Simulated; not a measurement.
Question: Spin polarisation of the 6p4 shell in Po. Start: [Hg] 6p(up 2, down 2); electrons of 6p are moved from spin down to spin up, other shells keep equal spins. Method: scalar-relativistic Kohn-Sham, PBEsol, spin-polarised, spherical densities, finite nucleus; Fermi nuclear charge, rms radius of each element as measured or else 0.836 A^(1/3) + 0.57 fm; computed with a radial shooting solver on a logarithmic mesh with Libxc functionals. Estimate the energy gained and the exchange splitting at a moment of 2 Bohr magnetons.

Answer: At moment 2 the spin-polarisation energy is -0.585 eV and the 6p exchange splitting 1.182 eV, that is 0.591 eV per Bohr magneton; E = -I m^2/4 would give I = 0.585 eV.

Cost: of two timed runs behind this, the shorter took 0.28 s of wall time and the longer 0.29 s, on one thread (processor not recorded).
